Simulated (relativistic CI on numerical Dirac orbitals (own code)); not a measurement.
## Energy levels of Th39+

Calculated at this level of theory: Dirac-Coulomb-Breit CI, separate exchange-only KLI orbitals for each configuration, QED by a radiative potential, unscaled Slater integrals (own radial code, finite nucleus).

Configurations in the expansion (outside the closed core [Ar] 3d10 4p6 4d10): 4s2.4f5, 4s2.4f4.5s, 4s2.4f4.5p, 4s2.4f3.5s2, 4s2.4f3.5s.5p, 4s.4f6, 4s2.4f3.5p2, 4s2.4f4.6s. Levels of other configurations are missing.

The lowest level is 4s2.4f5 4G°_5/2, with 36 % of that term; Hund's rules for 4s2.4f5 give 6H° with J = 5/2, of which the calculation keeps J, while another term leads.

```tsv
No.	Configuration	Term	J	E (cm⁻¹)	%	Next component (%)	Landé g	jj configuration (%)
1	4s2.4f5	4G°	5/2	0.0	36	28 6H°	0.654	4f5/2^5 (88)
2	4s2.4f5	6H°	7/2	64351.4	54	31 4G°	0.931	4f5/2^4 4f7/2 (89)
3	4s2.4f5	6H°	5/2	77500.5	31	17 6F°	0.933	4f5/2^4 4f7/2 (82)
4	4s2.4f5	6F°	3/2	83394.2	41	34 4F°	0.859	4f5/2^4 4f7/2 (93)
5	4s2.4f5	6F°	1/2	93723.7	54	30 4D°	-0.258	4f5/2^4 4f7/2 (82)
6	4s2.4f5	6H°	9/2	99447.5	51	13 4I°	1.027	4f5/2^4 4f7/2 (66)
7	4s2.4f5	2L°	15/2	106062.9	25	22 4M°	1.001	4f5/2^4 4f7/2 (95)
8	4s2.4f5	6H°	11/2	114491.6	29	23 4I°	1.043	4f5/2^4 4f7/2 (74)
9	4s2.4f5	6F°	7/2	120338.4	36	20 4F°	1.176	4f5/2^4 4f7/2 (58)
10	4s2.4f5	4I°	13/2	120794.0	24	17 4L°	1.033	4f5/2^4 4f7/2 (78)
11	4s2.4f5	6F°	9/2	141464.8	24	17 4G°	1.178	4f5/2^4 4f7/2 (62)
12	4s2.4f5	6F°	5/2	157608.5	39	16 4P°	1.292	4f5/2^3 4f7/2^2 (55)
13	4s2.4f5	4G°	11/2	162250.9	27	19 6H°	1.193	4f5/2^4 4f7/2 (52)
14	4s2.4f5	4I°	9/2	169119.2	35	17 2H°	0.983	4f5/2^3 4f7/2^2 (78)
15	4s2.4f5	6H°	5/2	171016.0	21	18 2F°	0.987	4f5/2^3 4f7/2^2 (72)
16	4s2.4f5	4M°	15/2	172809.2	33	28 4I°	1.081	4f5/2^3 4f7/2^2 (91)
17	4s2.4f5	4F°	3/2	175991.1	50	34 6F°	0.743	4f5/2^3 4f7/2^2 (87)
18	4s2.4f5	4K°	11/2	177814.9	36	25 6H°	1.038	4f5/2^3 4f7/2^2 (69)
19	4s2.4f5	6H°	13/2	179987.5	39	37 4L°	1.042	4f5/2^3 4f7/2^2 (74)
20	4s2.4f5	6P°	3/2	185572.2	32	31 4P°	1.694	4f5/2^4 4f7/2 (64)
21	4s2.4f5	2P°	1/2	187630.0	60	32 6F°	0.307	4f5/2^3 4f7/2^2 (80)
22	4s2.4f5	4M°	17/2	189741.2	57	18 4L°	1.013	4f5/2^3 4f7/2^2 (98)
23	4s2.4f5	4H°	7/2	193840.7	36	24 6F°	0.964	4f5/2^3 4f7/2^2 (72)
24	4s2.4f5	4G°	7/2	200382.7	37	22 2G°	0.990	4f5/2^3 4f7/2^2 (71)
25	4s2.4f5	4L°	15/2	210950.5	52	23 4K°	1.000	4f5/2^3 4f7/2^2 (92)
26	4s2.4f5	4I°	9/2	211389.2	26	21 6F°	1.014	4f5/2^3 4f7/2^2 (68)
27	4s2.4f5	4M°	19/2	212183.8	40	30 2N°	1.038	4f5/2^3 4f7/2^2 (89)
28	4s2.4f5	4G°	9/2	212460.1	23	21 4H°	1.058	4f5/2^3 4f7/2^2 (75)
29	4s2.4f5	2N°	21/2	216109.9	45	29 4M°	1.046	4f5/2^3 4f7/2^2 (94)
30	4s2.4f5	2D°	5/2	219087.3	24	22 2F°	1.030	4f5/2^3 4f7/2^2 (50)
31	4s2.4f5	4H°	11/2	219336.0	26	22 4I°	1.079	4f5/2^3 4f7/2^2 (82)
32	4s2.4f5	2M°	17/2	221056.9	47	28 2L°	1.005	4f5/2^3 4f7/2^2 (95)
33	4s2.4f5	4K°	13/2	222343.0	55	28 2K°	0.971	4f5/2^3 4f7/2^2 (89)
34	4s2.4f5	4P°	3/2	226589.4	31	19 2D°	1.339	4f5/2^3 4f7/2^2 (67)
35	4s2.4f5	4I°	13/2	227201.2	33	27 2K°	1.061	4f5/2^3 4f7/2^2 (92)
36	4s2.4f5	4F°	5/2	230558.3	44	31 4G°	0.903	4f5/2^3 4f7/2^2 (77)
37	4s2.4f5	4D°	7/2	232381.5	31	28 6P°	1.373	4f5/2^3 4f7/2^2 (65)
38	4s2.4f5	4F°	9/2	237761.6	26	19 2G°	1.080	4f5/2^3 4f7/2^2 (80)
39	4s2.4f5	2I°	11/2	240403.6	27	23 4K°	1.045	4f5/2^3 4f7/2^2 (47)
40	4s2.4f5	2K°	15/2	244234.4	32	20 4I°	1.097	4f5/2^3 4f7/2^2 (69)
41	4s2.4f5	4G°	5/2	248669.6	34	31 6P°	1.165	4f5/2^3 4f7/2^2 (81)
42	4s2.4f5	4G°	7/2	254093.1	37	20 4H°	1.012	4f5/2^3 4f7/2^2 (72)
43	4s2.4f5	2H°	11/2	255178.4	44	20 4I°	1.032	4f5/2^3 4f7/2^2 (70)
44	4s2.4f5	2D°	3/2	258895.4	22	21 2P°	1.337	4f5/2^3 4f7/2^2 (87)
45	4s2.4f5	4I°	11/2	260015.9	43	20 2I°	1.029	4f5/2^2 4f7/2^3 (47)
```

Energies count from the lowest computed level; ° marks odd parity. Filled j subshells are mostly left out of the jj labels.

The mean weight of the leading LS term, summed over parents, in these 45 levels is 37 %, and that of the leading jj configuration (from the same eigenvectors) 76 %, so jj coupling describes them better and the LS labels are nominal.

At this charge energies of transitions that change n are usually good to better than 1 %, and those within a shell (Δn = 0) to a few per cent. Terms inside the open d or f shell come out 10 to 20 % too wide with unscaled integrals.

LS names give the leading component of a level, which can be under half, so a name can repeat, a term be missing and a line seem to break the LS rules.

Time and hardware: the calculation behind this needed 1 s of wall time on one thread (processor not recorded).
